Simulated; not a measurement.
The numbers below are computed, except where a source is named.
Minus the highest occupied eigenvalue as an estimate of the ionisation energy, Bk20+ to Bk39+. The LB94 potential has the -1/r tail that LDA and GGA lack but no energy functional. Code: a radial shooting solver on a logarithmic mesh with Libxc functionals. Model: Dirac Kohn-Sham, LB94 model potential, spin-unpolarised, spherical densities, finite nucleus; open shells fill j = l - 1/2 first; Fermi nuclear charge, rms radius 5.82 fm (estimated from 0.836 A^(1/3) + 0.57 fm).

| species | configuration | HOMO | -e(HOMO) (eV) | <r> (bohr) | IE, NIST (eV) | kind |
|---|---|---|---|---|---|---|
| Bk20+ | [Xe] 4f14 5d9 | 5d5/2 | 529.23 | 0.739 | 526 | theory |
| Bk21+ | [Xe] 4f14 5d8 | 5d5/2 | 560.09 | 0.732 | 557 | theory |
| Bk22+ | [Xe] 4f14 5d7 | 5d5/2 | 591.41 | 0.725 | 590 | theory |
| Bk23+ | [Xe] 4f14 5d6 | 5d5/2 | 623.17 | 0.718 | 621 | theory |
| Bk24+ | [Xe] 4f14 5d5 | 5d5/2 | 655.37 | 0.711 | 652 | theory |
| Bk25+ | [Xe] 4f14 5d4 | 5d3/2 | 703.89 | 0.688 | 700 | theory |
| Bk26+ | [Xe] 4f14 5d3 | 5d3/2 | 737.66 | 0.681 | 733 | theory |
| Bk27+ | [Xe] 4f14 5d2 | 5d3/2 | 771.89 | 0.675 | 768 | theory |
| Bk28+ | [Xe] 4f14 5d1 | 5d3/2 | 806.56 | 0.669 | 800 | theory |
| Bk29+ | [Xe] 4f14 | 5p3/2 | 958.87 | 0.637 | 960 | theory |
| Bk30+ | [Kr] 4d10 4f14 5s2 5p5 | 5p3/2 | 995.69 | 0.633 | 1000 | theory |
| Bk31+ | [Kr] 4d10 4f14 5s2 5p4 | 5p3/2 | 1032.9 | 0.628 | 1040 | theory |
| Bk32+ | [Kr] 4d10 4f14 5s2 5p3 | 5p3/2 | 1070.6 | 0.624 | 1080 | theory |
| Bk33+ | [Kr] 4d10 4f14 5s2 5p2 | 5p1/2 | 1213.3 | 0.566 | 1200 | theory |
| Bk34+ | [Kr] 4d10 4f14 5s2 5p1 | 5p1/2 | 1255.1 | 0.563 | 1240 | theory |
| Bk35+ | [Kr] 4d10 4f14 5s2 | 5s1/2 | 1374.3 | 0.551 | 1360 | theory |
| Bk36+ | [Kr] 4d10 4f14 5s1 | 5s1/2 | 1417.7 | 0.548 | 1410 | theory |
| Bk37+ | [Kr] 4d10 4f14 | 4f7/2 | 1656.9 | 0.310 | 1550 | theory |
| Bk38+ | [Kr] 4d10 4f13 | 4f7/2 | 1727.3 | 0.307 | 1630 | theory |
| Bk39+ | [Kr] 4d10 4f12 | 4f7/2 | 1798.8 | 0.304 | 1720 | theory |

Reference values: NIST Atomic Spectra Database (exp. = measured, semi-emp. = semi-empirical, theory = theoretical value adopted there). Spin polarisation and multiplet splitting are left out.

Beside tabulated values, note that spin-unpolarised runs miss the spin-polarisation part of the exchange energy of open shells.

Time and hardware: 20 timed runs behind this took 0.16 to 0.21 s of wall time each (median 0.19 s), on one thread (processor not recorded).
